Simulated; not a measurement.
Results of a calculation; reference values are marked as such.
Ge IV, 29 electrons, occupied as [Ar] 3d10 4s1. Code: a radial shooting solver on a logarithmic mesh with Libxc functionals. Model: non-relativistic Kohn-Sham, LB94 model potential, spin-polarised, spherical densities, point nucleus; open shells are filled with parallel spins first.

Normalised radial functions P(r) = r R(r), r in bohr:

r,3s up,3d down,4p down
0.002334,0.0922,0.0000,0.0006
0.002653,0.1037,0.0000,0.0008
0.003039,0.1173,0.0000,0.0011
0.003454,0.1315,0.0000,0.0014
0.003957,0.1482,0.0000,0.0018
0.004534,0.1666,0.0000,0.0023
0.005153,0.1855,0.0001,0.0030
0.005904,0.2072,0.0001,0.0039
0.00671,0.2292,0.0001,0.0049
0.007688,0.2540,0.0002,0.0063
0.008737,0.2784,0.0003,0.0081
0.01001,0.3051,0.0004,0.0104
0.01147,0.3321,0.0006,0.0133
0.01303,0.3568,0.0009,0.0167
0.01493,0.3813,0.0013,0.0213
0.01697,0.4015,0.0019,0.0267
0.01945,0.4182,0.0027,0.0336
0.0221,0.4275,0.0039,0.0416
0.02532,0.4281,0.0056,0.0519
0.02901,0.4165,0.0082,0.0642
0.03297,0.3917,0.0115,0.0778
0.03777,0.3478,0.0165,0.0944
0.04293,0.2877,0.0231,0.1122
0.04919,0.2023,0.0326,0.1330
0.0559,0.1011,0.0449,0.1538
0.06405,-0.0269,0.0624,0.1764
0.07338,-0.1716,0.0860,0.1980
0.0834,-0.3164,0.1150,0.2155
0.09555,-0.4682,0.1548,0.2287
0.1086,-0.5960,0.2023,0.2334
0.1244,-0.6985,0.2649,0.2269
0.1414,-0.7466,0.3362,0.2071
0.162,-0.7288,0.4256,0.1689
0.1856,-0.6265,0.5280,0.1118
0.2109,-0.4481,0.6338,0.0413
0.2417,-0.1779,0.7515,-0.0477
0.2747,0.1341,0.8611,-0.1389
0.3147,0.4940,0.9685,-0.2338
0.3577,0.8215,1.0533,-0.3108
0.4098,1.1149,1.1186,-0.3673
0.4695,1.3152,1.1522,-0.3864
0.5336,1.3977,1.1514,-0.3630
0.6113,1.3696,1.1155,-0.2908
0.6948,1.2486,1.0510,-0.1804
0.796,1.0494,0.9550,-0.0255
0.9047,0.8295,0.8452,0.1440
1.036,0.5966,0.7155,0.3327
1.188,0.3930,0.5810,0.5107
1.35,0.2431,0.4574,0.6498
1.546,0.1317,0.3367,0.7500
1.757,0.0665,0.2386,0.7886
2.013,0.0284,0.1546,0.7668
2.288,0.0111,0.0955,0.6928
2.622,0.0035,0.0522,0.5722
3.004,0.0009,0.0256,0.4308
3.414,0.0002,0.0117,0.3003
3.911,0.0000,0.0044,0.1831
4.445,0.0000,0.0015,0.1023
5.093,0.0000,0.0004,0.0478
5.788,0.0000,0.0001,0.0202
6.632,0.0000,0.0000,0.0067

3s up: eigenvalue -207.04 eV, 2 radial nodes at r = 0.0623, 0.261 bohr, <r> = 0.637 bohr, 90 % of the charge inside 0.952 bohr. 3d down: eigenvalue -75.007 eV, 0 radial nodes, <r> = 0.719 bohr, 90 % of the charge inside 1.21 bohr. 4p down (empty): eigenvalue -38.614 eV, 2 radial nodes at r = 0.225, 0.812 bohr, <r> = 2.04 bohr, 90 % of the charge inside 3.00 bohr.

Timing: the run behind this took 3.9 s on one thread (processor not recorded).
